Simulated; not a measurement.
The numbers below are computed, except where a source is named.
Removal energies from the darmstadtium ion Ds28+, [Xe] 4f14 5d10 5f(5/2: 3, 7/2: 0) 6s1, by Delta-SCF beside the eigenvalue of the level emptied. Level of theory: Dirac Kohn-Sham, PBE, spin-unpolarised, spherical densities, finite nucleus; Fermi nuclear charge, rms radius of each element as measured or else 0.836 A^(1/3) + 0.57 fm (a radial shooting solver on a logarithmic mesh with Libxc functionals). Sub-shells are occupied by j as written (lower j first in brackets).

removed from                                  final configuration  Delta-SCF (eV)  -eigenvalue (eV)
6s1/2                           [Xe] 4f14 5d10 5f(5/2: 3, 7/2: 0)          744.96            731.07
5f5/2                       [Xe] 4f14 5d10 5f(5/2: 2, 7/2: 0) 6s1          750.14            731.86
5d5/2         [Xe] 4f14 5d(3/2: 4, 5/2: 5) 5f(5/2: 3, 7/2: 0) 6s1          939.96            920.74
5d3/2         [Xe] 4f14 5d(3/2: 3, 5/2: 6) 5f(5/2: 3, 7/2: 0) 6s1          972.40            952.64

Timing: 5 timed runs behind this took 0.13 to 0.14 s of wall time each (median 0.14 s), on one thread (processor not recorded).
